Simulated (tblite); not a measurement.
C6H4FNO2.
Bonds: O1–N2 (double), N2–O3, N2–C4, C4–C5 (aromatic), C5–C6 (aromatic), C6–C7 (aromatic), C7–F8, C7–C9 (aromatic), C9–C10 (aromatic), C4–C10 (aromatic). Hydrogens: H11 on C5; H12 on C6; H13 on C9; H14 on C10.
Bond orders are those of one Lewis drawing.

Computed with GFN2-xTB (tblite), gas phase: L-BFGS steps from a force-field or distance-geometry start until the largest atomic force falls under 0.01 eV/Å.

At the end of the run (lengths in Å): N2–O3 1.211, O1=N2 1.211, N2–C4 1.444, C9–H13 1.078, C5–C6 1.380, C10–H14 1.079, C7–C9 1.387, O1–N2–O3 124.9°, O1–N2–C4 117.5°, C6–C7–C9 122.4°, C6–C7–F8 118.8°, O1–N2–C4–C5 180°.

Question: These geometries were met on the way; a selection of coordinates is given. Order them by energy above the end point, lowest first.
A. N2–O3 1.213, O1=N2 1.205, N2–C4 1.467, C9–H13 1.081, C5–C6 1.389, C10–H14 1.083, C7–C9 1.388, O1–N2–O3 124.7°, O1–N2–C4 117.2°, C6–C7–C9 120.7°, C6–C7–F8 120.1°, O1–N2–C4–C5 180°
B. N2–O3 1.211, O1=N2 1.213, N2–C4 1.442, C9–H13 1.079, C5–C6 1.380, C10–H14 1.076, C7–C9 1.388, O1–N2–O3 124.4°, O1–N2–C4 117.8°, C6–C7–C9 121.7°, C6–C7–F8 119.5°, O1–N2–C4–C5 180°
C. N2–O3 1.212, O1=N2 1.214, N2–C4 1.448, C9–H13 1.080, C5–C6 1.381, C10–H14 1.077, C7–C9 1.391, O1–N2–O3 124.1°, O1–N2–C4 117.7°, C6–C7–C9 121.1°, C6–C7–F8 120.0°, O1–N2–C4–C5 180°
D. N2–O3 1.238, O1=N2 1.216, N2–C4 1.474, C9–H13 1.067, C5–C6 1.379, C10–H14 1.074, C7–C9 1.400, O1–N2–O3 124.6°, O1–N2–C4 117.4°, C6–C7–C9 120.0°, C6–C7–F8 120.9°, O1–N2–C4–C5 -179°
E. N2–O3 1.410, O1=N2 1.245, N2–C4 1.421, C9–H13 1.101, C5–C6 1.401, C10–H14 1.100, C7–C9 1.368, O1–N2–O3 118.5°, O1–N2–C4 122.9°, C6–C7–C9 119.7°, C6–C7–F8 119.5°, O1–N2–C4–C5 -179°

Answer: B (0.006 eV), C (0.013 eV), A (0.032 eV), D (0.086 eV), E (0.991 eV).

```json
{"step": "6", "E above end (eV)": "0.006", "rms distance from the end, all atoms (Å)": "0.012", "largest force (eV/Å)": "0.184", "rms shift of all bonds from the end (Å)": "0.002"}
{"step": "5", "E above end (eV)": "0.013", "rms distance from the end, all atoms (Å)": "0.018", "largest force (eV/Å)": "0.235", "rms shift of all bonds from the end (Å)": "0.002"}
{"step": "3", "E above end (eV)": "0.032", "rms distance from the end, all atoms (Å)": "0.027", "largest force (eV/Å)": "0.586", "rms shift of all bonds from the end (Å)": "0.007"}
{"step": "1", "E above end (eV)": "0.086", "rms distance from the end, all atoms (Å)": "0.033", "largest force (eV/Å)": "1.821", "rms shift of all bonds from the end (Å)": "0.013"}
{"step": "0", "E above end (eV)": "0.991", "rms distance from the end, all atoms (Å)": "0.055", "largest force (eV/Å)": "6.735", "rms shift of all bonds from the end (Å)": "0.056"}
```

Rows stand in the order of the answer.
